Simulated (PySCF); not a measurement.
Precursor series Zr N(CH3)2-Br. Isolated molecules, 0 K electronic values unless said otherwise. One relaxed conformer stands for each flexible species; it need not be the lowest.

The LUMO from two functionals at the same geometries (PBE-D3(BJ)/def2-SVP), both in PySCF: PBE-D3(BJ)/def2-TZVP and B3LYP-D3(BJ)/def2-TZVP. B3LYP has the VWN-RPA correlation part, as in Gaussian. 

| species | PBE-D3(BJ)/def2-TZVP (eV) |
|---|---|
| 1 of 4 N(CH3)2 replaced by Br ([Zr(N(CH3)2)3(Br)]) | -1.20 |
| 3 of 4 N(CH3)2 replaced by Br | -3.07 |
| 4 of 4 N(CH3)2 replaced by Br ([Zr(Br)4]) | -3.63 |

Question: What does B3LYP-D3(BJ)/def2-TZVP give for each?

Answer: 
- 1 of 4 N(CH3)2 replaced by Br ([Zr(N(CH3)2)3(Br)]): -0.58
- 3 of 4 N(CH3)2 replaced by Br: -2.48
- 4 of 4 N(CH3)2 replaced by Br ([Zr(Br)4]): -3.10
Over these rows, drawn at random from the members with no instability flagged (it was tested for open shells, ions and some series alone), PBE minus B3LYP-D3(BJ): mean -0.58 eV, from -0.63 eV to -0.53 eV.
